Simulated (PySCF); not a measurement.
# ²⁹Si chemical shifts

One computed conformer, non-relativistic, no solvent, fast rotation and ring inversion assumed for equivalent nuclei. Coordinates at the GFN2-xTB level; GIAO PBE0/pcSseg-1 shieldings; PySCF 2.14.

Shieldings were converted by a linear fit to measured shifts: ²⁹Si (scatter 8.9 ppm rms, 25.8 ppm with the 6 outliers that the fit left out vs TMS, solution or neat liquid). Occasional misses reach two or three times the rms, and more in compound classes unlike the fitted ones.

Give the ²⁹Si shifts of `CN([SiH3])[Si@@H](N)O`, `FC(F)(F)[Si@H]1C[C@@H](Cl)C1`, `COC[C@@H]1O[Si@H](F)O[SiH2]1`, `N#C/C=C(\C#N)[SiH2]F`, `C=C(F)C[SiH2]CC#CC`, `N[Si](N)(O)C[SiH3]`, `CC/C(F)=C1\C=C[SiH2]C1`, `CN[SiH2]N[SiH2]O`.

Results:


```json
{"compound": "[CH3:1][N:2]([SiH3:3])[Si@@H:4]([NH2:5])[OH:6]", "environment": "Si4: silicon bonded to 2 N, O, H", "δ (ppm)": "-36.8"}
{"compound": "[CH3:1][N:2]([SiH3:3])[Si@@H:4]([NH2:5])[OH:6]", "environment": "Si3: silicon bonded to N, 3 H", "δ (ppm)": "-51.9"}
{"compound": "FC(F)(F)[Si@H]1C[C@@H](Cl)C1", "environment": "silicon bonded to 3 C, H, in a 4-membered ring", "δ (ppm)": "-33.1"}
{"compound": "[CH3:1][O:2][CH2:3][C@@H:4]1[O:5][Si@H:6]([F:7])[O:8][SiH2:9]1", "environment": "Si9: silicon bonded to C, O, 2 H, in a 5-membered ring", "δ (ppm)": "-19.2"}
{"compound": "[CH3:1][O:2][CH2:3][C@@H:4]1[O:5][Si@H:6]([F:7])[O:8][SiH2:9]1", "environment": "Si6: silicon bonded to F, 2 O, H, in a 5-membered ring", "δ (ppm)": "-41.6"}
{"compound": "N#C/C=C(\\C#N)[SiH2]F", "environment": "silicon bonded to C, F, 2 H", "δ (ppm)": "-14.5"}
{"compound": "C=C(F)C[SiH2]CC#CC", "environment": "silicon bonded to 2 C, 2 H", "δ (ppm)": "-40.8"}
{"compound": "[NH2:1][Si:2]([NH2:3])([OH:4])[CH2:5][SiH3:6]", "environment": "Si2: silicon bonded to C, 2 N, O", "δ (ppm)": "-24.9"}
{"compound": "[NH2:1][Si:2]([NH2:3])([OH:4])[CH2:5][SiH3:6]", "environment": "Si6: silicon bonded to C, 3 H", "δ (ppm)": "-69.9"}
{"compound": "CC/C(F)=C1\\C=C[SiH2]C1", "environment": "silicon bonded to 2 C, 2 H, in a 5-membered ring", "δ (ppm)": "-33.3"}
{"compound": "[CH3:1][NH:2][SiH2:3][NH:4][SiH2:5][OH:6]", "environment": "Si5: silicon bonded to N, O, 2 H", "δ (ppm)": "-31.4"}
{"compound": "[CH3:1][NH:2][SiH2:3][NH:4][SiH2:5][OH:6]", "environment": "Si3: silicon bonded to 2 N, 2 H", "δ (ppm)": "-36.7"}
```

Timing: 8 timed runs behind this (PBE0/pcSseg-1 NMR shielding; inputs of 11 to 20 atoms) took 16 to 79 s of wall time each (median 44 s), on one thread of Arm Neoverse N1 or Arm Neoverse V2. The hosts were shared with other jobs, which can slow a run.
